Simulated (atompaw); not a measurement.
# Building the PAW (atompaw) potential for Zn (PBE, scalar-relativistic).

```
Element                 : zinc
Generator               : atompaw 4.2.0.5
Type                    : PAW
Functional              : PBE
Relativity              : scalar-relativistic
Frozen core             : [Ne] 3s2
Valence charge          : 18
Reference configuration : 3p6 3d10 4s2 4p0
Partial waves           : 4s (bound): rc 2.30 bohr; 4s channel at 1.6 Ry: rc 2.30 bohr; 3p (bound): rc 0.80 bohr; 4p (bound, empty): rc 2.30 bohr; 3d (bound): rc 0.95 bohr; 3d channel at 0.45 Ry: rc 0.95 bohr
Local potential         : troulliermartins scheme with l = 3 at 0 Ry, radius 2.30 bohr
Core correction         : smooth core density matched at 2.05 bohr
Augmentation charge     : sinc compensation charge, radius 1.70 bohr; PAW radius 2.30 bohr; waves and projectors: custom rrkj vanderbiltortho
```

All-electron outer shells of the reference configuration (PBE, scalar-relativistic, ld1.x):

```tsv
shell	level (eV)	outermost node (bohr)	outermost maximum (bohr)
2p	-1004.03	–	0.15
3s	-129.23	0.28	0.59
3p	-83.40	0.25	0.59
3d	-10.14	–	0.57
4s	-5.98	0.85	2.09
4p	-1.12	0.92	3.08
```

Q: Estimate the cutoffs (Ry, on a coarse ladder) from which the occupation-weighted sum of valence levels, in a spherical-Bessel basis at the reference potential, stays within 10 and 1 mRy of its value at 400 Ry.

A: 180 Ry and 300 Ry.

Q: Does the potential have ghost states?

A: No extra level below or beside the all-electron valence levels (s, p, d, f tested).

Q: Is the overlap operator S = 1 + Σ q|β⟩⟨β| positive definite (Bessel basis up to 400 Ry)?

A: Yes: its lowest eigenvalue is 0.42 (s channel).

Time and hardware: the atompaw run behind this took 6.4 s (wall time) on one thread (processor not recorded).
